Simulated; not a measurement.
Molecule: hydrogen fluoride with 4 H2O, sum formula H9O4F, charge 0, multiplicity 1. SMILES: F.O.O.O.O
Coordinates optimised at B3LYP-D3(BJ)/def2-TZVP:
```
O
H 1 0.9619
H 1 0.9916 2 106.01
O 3 1.6929 1 174.09 2 -89.11
H 4 0.9620 3 117.14 1 -136.55
H 4 0.9877 5 106.26 3 -124.24
O 6 1.7185 4 174.97 5 104.96
H 7 0.9618 6 118.87 4 136.43
H 7 0.9794 8 106.13 6 126.38
F 9 1.7280 7 172.13 8 -103.51
H 10 0.9867 9 111.47 7 -40.36
O 11 1.4731 9 130.82 7 -10.27
H 12 0.9613 11 118.12 9 163.57
H 12 0.9963 13 108.08 11 130.31
```
Charge 0, spin multiplicity 1.

Atomisation energy built up term by term with the program (kcal/mol; UHF references for open shells; valence terms freeze the core; atomic spin-orbit terms are left out). CBS(X,Y): correlation extrapolated as X^-3; Hartree-Fock from the larger set.

| term | basis | kcal/mol |
|---|---|---|
| Hartree-Fock | cc-pVQZ | 743.40 |
| CCSD correlation | CBS(cc-pVTZ,cc-pVQZ) | 350.00 |
| (T) | CBS(cc-pVTZ,cc-pVQZ) | 19.44 |
| core correlation | cc-pwCVTZ | 2.12 |
| scalar relativity (X2C) | cc-pVTZ-DK against cc-pVTZ | -1.40 |
| sum: De |  | 1113.6 |

(T) makes 1.7 % of the CCSD(T) atomisation energy; under 5 % is typical of single-reference molecules.
